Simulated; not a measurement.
`C=[C]([GaH2])[GaH][F]` + HI → `[F][GaH][I]` + `C=[CH][GaH2]` at 500 K and 1 bar (ligand exchange at a Ga–C bond).

Computed with an electronic-structure code on PBE0-D4/def2-TZVP structures; ΔE is electronic, products minus reactants. CCSD(T)/CBS adds triple-zeta CCSD(T) − MP2 to the extrapolated MP2 energy (def2 sets, frozen cores). def2 core potentials past Kr. For Ga, I outer-core shells are correlated without core-valence functions, which leaves a few kJ/mol of doubt a bond. Scalar relativity is left out up to krypton. Each species was taken in one conformer, which may not be the lowest.

```tsv
species	CCSD(T)/CBS energy (Eh)	H − E (kJ/mol)	S (J/(mol·K))
`C=[C]([GaH2])[GaH][F]`	-4026.78419	194.7	461.0
HI	-298.03592	28.6	221.6
`[F][GaH][I]`	-2321.86103	52.8	348.9
`C=[CH][GaH2]`	-2003.00582	178.3	344.1
```

H − E and S are ideal-gas, rigid-rotor, harmonic terms from PBE0-D4/def2-TZVP, for one conformer and one mirror image of each species. 1 Eh = 2625.50 kJ/mol, R = 8.31446 J/(mol·K).

Problem. By hand: ΔE, ΔH, ΔS and ΔG.

Solution. ΔE = (-2321.86103) + (-2003.00582) − (-4026.78419) − (-298.03592) = -0.04674 Eh = -122.7 kJ/mol. Δ(H − E) = 52.8 + 178.3 − 194.7 − 28.6 = 7.8, so ΔH = -114.9 kJ/mol. ΔS = 348.9 + 344.1 − 461.0 − 221.6 = 10.4 J/(mol·K). ΔG = -114.9 − 500 × (10.4)/1000 = -120.1 kJ/mol.

Problem. By hand: the equilibrium constant, and the temperature at which ΔG would vanish if ΔH and ΔS stayed fixed.

Solution. log₁₀ K = −ΔG/(RT ln 10) = 12.5. ΔH and −TΔS have one sign here, so there is no such temperature.

The number of gas molecules stays the same, so ΔS is small and ΔH decides. A doubt of 5 kJ/mol in ΔE shifts log₁₀ K by 0.5 here. Other conformers and mirror images would add mixing entropy, several J/(mol·K) or more a flexible species. Modes under 60 cm⁻¹, often nearly free rotors, make the harmonic entropy too high. These are equilibria of isolated gas molecules and say nothing of rates. Largest T1 diagnostic: 0.014 (customary marks: 0.02 for closed shells, 0.045 for open ones).

ΔS is within the doubt of such terms, so its sign, and with it that verdict, could turn.

Wall times of runs on species here (2 to 10 atoms): PBE0-D4/def2-TZVP relaxation (4 runs), 2 to 23 s each on 2 to 4 threads, plus one NVIDIA H100 GPU for one of the runs; PBE0-D4/def2-TZVP vibrational analysis (4 runs), 3.6 to 59 s each on 2 to 4 threads, plus one NVIDIA H100 GPU for one of the runs. They ran on AMD EPYC 7R13 or Arm Neoverse V2 (where recorded). Some hosts and some GPUs were shared, so the times are rough. The program was a development build.
